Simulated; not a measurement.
```yaml
crystal:
  periodic: [false, false, false]
  atoms:
    - {symbol: B, position_ang: [0.376123, 0.600080, -0.151986]}
    - {symbol: C, position_ang: [-0.537330, 0.781634, -0.656753]}
    - {symbol: H, position_ang: [1.010497, 1.077298, -0.143756]}
    - {symbol: H, position_ang: [0.656680, -0.103195, -0.394035]}
    - {symbol: B, position_ang: [0.546697, -0.365730, 0.480008]}
    - {symbol: C, position_ang: [-0.173589, -1.179870, 0.448899]}
    - {symbol: H, position_ang: [1.280044, -0.366119, 0.766879]}
    - {symbol: H, position_ang: [0.164439, 0.467501, 0.708255]}
    - {symbol: H, position_ang: [-0.867629, 1.340853, -0.442783]}
    - {symbol: H, position_ang: [-1.068808, 0.303882, -0.746284]}
    - {symbol: H, position_ang: [-0.301777, 1.037355, -1.290697]}
    - {symbol: H, position_ang: [-0.405055, -1.126288, 1.077623]}
    - {symbol: H, position_ang: [0.107592, -1.838765, 0.227403]}
    - {symbol: H, position_ang: [-0.845515, -1.046658, 0.103533]}
basis:
  gaussian: {orbitals: 6-31G}
hamiltonian: {xc: {name: PBE-QIDH}}
output: {forces: true}
```

```sh
$ dft run in.yaml --threads 4 --pin off --events-out ev --progress --plain --max-ram 3916MiB
```

Output, abridged:

```
Functional definition: PBE-QIDH
826 factors; integrals over basis functions are off by at most 1.1e-4 eV
mean field evaluation 1: about -3492.6049 eV, gradient 6.8e1 eV
mean field evaluation 2: about -3492.5892 eV, gradient 6.8e1 eV
mean field evaluation 4: about -3502.2292 eV, gradient 1.9e0 eV
mean field evaluation 8: about -3502.2393 eV, gradient 1.6e-2 eV
mean field -3502.23930627 eV, -128.7049206023 hartree, gradient 2.8e-6 eV, S^2 0.000000; 0 other end points of the search recorded, 0 dependent functions left out
4 core orbitals not correlated: weight in the atoms' cores, before any rotation towards them, 1.000 or more for the frozen orbitals, at most 0.000 for the correlated occupied ones
reference -3502.23931259 eV, -128.7049208347 hartree; 12, 12 occupied and 40, 40 virtual orbitals, 826 factors
second order -7.72415696 eV of doubles, -0.00000000 eV of singles
mean field evaluation 16: about -3502.2415 eV, gradient 9.3e-2 eV
Total energy: -3504.81403158 eV, -128.7995400122 hartree
Atom 0 at     0.376123     0.600080    -0.151986 Å, force     9.152073    21.134675     4.898874 eV/Å
Atom 1 at    -0.537330     0.781634    -0.656753 Å, force    -1.936531   -13.489736    -4.638860 eV/Å
Atom 2 at     1.010497     1.077298    -0.143756 Å, force    22.085780    19.180129    -0.506341 eV/Å
Atom 3 at     0.656680    -0.103195    -0.394035 Å, force    12.230274   -19.316998   -17.948701 eV/Å
Atom 4 at     0.546697    -0.365730     0.480008 Å, force     9.251035    -2.313352     9.479330 eV/Å
Atom 5 at    -0.173589    -1.179870     0.448899 Å, force     2.252086   -13.289178   -25.489868 eV/Å
Atom 6 at     1.280044    -0.366119     0.766879 Å, force    27.949542    -2.221693    12.561882 eV/Å
Atom 7 at     0.164439     0.467501     0.708255 Å, force    -5.943969     6.590459    16.807712 eV/Å
Atom 8 at    -0.867629     1.340853    -0.442783 Å, force   -25.203046    42.540721    16.713233 eV/Å
Atom 9 at    -1.068808     0.303882    -0.746284 Å, force   -29.218752   -27.489034    -5.217817 eV/Å
Atom 10 at    -0.301777     1.037355    -1.290697 Å, force    11.475381    13.579426   -36.424973 eV/Å
Atom 11 at    -0.405055    -1.126288     1.077623 Å, force   -18.754261     0.795201    53.376322 eV/Å
Atom 12 at     0.107592    -1.838765     0.227403 Å, force    11.995741   -30.097389    -8.695690 eV/Å
Atom 13 at    -0.845515    -1.046658     0.103533 Å, force   -25.335355     4.396769   -14.915102 eV/Å
Dipole moment:    -0.203706     0.015765    -0.032453 e Å
```

Question: Something in this input is off. What?

Answer: The geometry is squeezed to about two thirds of its size. The run converged. The result belongs to that input, not to the species as meant.

The run behind this (14 atoms in its input) needed 1.6 s on 4 threads of Arm Neoverse V2. The host was shared with other jobs. The program was a development build.
